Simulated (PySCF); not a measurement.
All of these have the formula C2H9FN2Si2. Method used: PySCF, TDDFT PBE0/def2-SVPD, vertical, gas phase, core orbitals frozen in the response. Geometries: GFN2-xTB; one conformer of each isolated species. Triplets are in the Tamm–Dancoff approximation. 'Strongest' means the level of largest summed f among the lowest 8 singlets; it needn't be the same kind of state in each.

Question: Rank by computed HOMO–LUMO gap, highest first.
A. `N[Si@@]1(CF)C[SiH2]N1`
B. `CN1C[Si@@](N)(F)[SiH2]1`
C. `N[Si@@H]1C[C@H](F)[SiH2]N1`
D. `[Si@@]1(N)(CCN[SiH2]1)F`
E. `C=NC[SiH2]N[SiH2]F`

Answer: C (7.43 eV), A (7.19 eV), E (6.86 eV), D (6.59 eV), B (6.08 eV).

```tsv
SMILES	gap (eV)	f (S1)	strongest (eV)	LUMO (eV)	HOMO (eV)	S1 mainly
N[Si@@H]1C[C@H](F)[SiH2]N1	7.43	0.023	6.84	0.27	-7.15	H→L (93%)
N[Si@@]1(CF)C[SiH2]N1	7.19	0.017	6.37	0.01	-7.18	H→L (88%)
C=NC[SiH2]N[SiH2]F	6.86	0.001	6.35	-0.32	-7.19	H→L (96%)
N[Si@@]1(F)CCN[SiH2]1	6.59	0.010	6.42	-0.16	-6.74	H→L (78%)
CN1C[Si@@](N)(F)[SiH2]1	6.08	0.005	6.31	-0.23	-6.31	H→L (68%)
```

H and L stand for HOMO and LUMO.

Without π bonds the low states are Rydberg-like; a valence basis with one diffuse set may place them up to an eV too high.

Time and hardware: 5 timed runs behind this (TDDFT PBE0/def2-SVPD; inputs of 16 atoms) needed 76 to 94 s of wall time each (median 91 s), on one thread of Arm Neoverse N1. The hosts were shared, so the times are rough.
